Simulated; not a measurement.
Input (MP2/def2-TZVP):

Input:
```yaml
crystal:
  periodic: [false, false, false]
  atoms:
    - {symbol: Cs, position_ang: [-0.00000000, -0.00000000, -0.69879311]}
    - {symbol: Cl, position_ang: [0.00000000, 0.00000000, 2.26080125]}
basis:
  gaussian:
    orbitals: def2-TZVP
magnetization: {spin_polarized: false}
correlation: {method: mp2, electrons: outside_noble_gas}
relax: {f_tol: 0.003, max_steps: 100}
```

End of the output:

```
these checks for a lower state are left out or cut short: cluster_reference
integrals: 0.02 GiB planned
549 factors; integrals over basis functions are off by at most 4.1e-4 eV
mean field: 0.09 GiB planned
mean field -13046.57994798 eV, -479.4529697989 hartree, gradient 8.0e-7 eV, S^2 0.000000; 1 other end points of the search recorded, 0 dependent functions left out
9 core orbitals not correlated, not the lowest: weight in the atoms' cores, before any rotation towards them, 0.964 or more for the frozen orbitals, at most 0.028 for the correlated occupied ones
reference -13046.57994798 eV, -479.4529697989 hartree; 4, 4 occupied and 53, 53 virtual orbitals, 549 factors
densities: 0.08 GiB planned
second order -5.34579917 eV of doubles, -0.00000000 eV of singles
the calculation of the forces begins
Total energy: -13051.92574715 eV, -479.6494242948 hartree
Atom 0 at    -0.000000    -0.000000    -0.736104 Å, force     0.000000    -0.000000     0.000009 eV/Å
Atom 1 at     0.000000     0.000000     2.298112 Å, force    -0.000000     0.000000    -0.000009 eV/Å
Dipole moment:     0.000000     0.000000    -2.387472 e Å
Checks for a lower state left out: cluster_reference
```
